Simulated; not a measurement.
Gas-phase electronic energies from the program, PBE0-D4/def2-TZVP geometries. CCSD(T)/CBS adds triple-zeta CCSD(T) − MP2 to the extrapolated MP2 energy (def2 sets, frozen cores). DFT in def2-TZVPP. For Se outer-core shells are correlated without core-valence functions, which leaves a few kJ/mol of doubt a bond. Scalar relativity is left out up to krypton. One conformer a species, not always the lowest.

`C[Si]1([SeH])CO1` + H₂Se → `[SeH][SeH]` + `C[SiH]1CO1`  (ligand exchange at the Se–Si bond)

```
           species  PBE0 energy (Eh)
`C[Si]1([SeH])CO1`       -2845.61612
              H₂Se       -2402.46291
      `[SeH][SeH]`       -4803.74994
      `C[SiH]1CO1`        -444.30306
```

Question: Work out ΔE.

Answer: ΔE = (-4803.74994) + (-444.30306) − (-2845.61612) − (-2402.46291) = 0.02603 Eh = +16.3 kcal/mol. CCSD(T)/CBS gives +18.5 kcal/mol.

Largest T1 diagnostic among the species: 0.013.

In def2-TZVPP, CCSD(T) changes the Hartree–Fock value by +3.0 kcal/mol (the triples alone add +0.3 kcal/mol) and MP2 changes it by +4.2 kcal/mol. The D4 term adds +1.5 kcal/mol with B3LYP and +0.9 kcal/mol with PBE0; it sums over pairs of atoms, weighted by their polarisabilities, and B3LYP, whose exchange is more repulsive, gets the larger term.

B3LYP here is the variant with VWN-RPA as its local correlation; programs differ in this.

Wall-clock times of runs on species here (3 to 11 atoms): PBE0-D4/def2-TZVPP single point (4 runs), 0.56 to 16 s each; CCSD(T)/def2-TZVPP single point (4 runs), 1.4 s to 7 min each. They ran on 2 to 4 threads of various AMD EPYC, Arm Neoverse and Intel Xeon processors. The hosts were shared with other jobs. The program was a development build.
